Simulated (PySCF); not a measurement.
A GIAO shielding run with PySCF (density fitting, non-relativistic, gas phase) on SMILES CCCC(=O)O[SiH3], C$_{4}$H$_{10}$O$_{2}$Si:

```
$ OMP_NUM_THREADS=1 python probes_run.py task.json out

{"job": {"kind": "nmr", "xc": "PBE0", "basis": "pcSseg-1"}, "charge": 0, "multiplicity": 1}
C     -2.948888    -0.180962    -0.019154
C     -1.573784    -0.628659     0.459133
C     -0.475709     0.286358    -0.073858
C      0.901508    -0.125157     0.380760
O      1.154412    -1.063290     1.086733
O      1.846241     0.681543    -0.093313
Si     3.463774     0.488436     0.233666
H     -2.999978    -0.195483    -1.105890
H     -3.162664     0.830253     0.320855
H     -3.719601    -0.841877     0.368705
H     -1.540205    -0.627705     1.549632
H     -1.378651    -1.650340     0.129264
H     -0.474448     0.293513    -1.167227
H     -0.636912     1.317336     0.253070
H      3.907066    -0.801740    -0.279925
H      3.680355     0.600841     1.670937
H      3.950486     1.628963    -0.530017
```

Hardware: 1 thread of an Arm Neoverse V2, shared host. The job also computes population analyses, field gradients.

Problem. How large is the calculation?

Solution. 64 electrons, 176 basis functions and 935 auxiliary functions.

Problem. How long does it take, and how much memory does it need?

Solution. 24 s of wall time, with 14 SCF cycles and 5 response iterations; peak memory 0.79 GiB. Times on a shared host scatter by some tens of per cent.
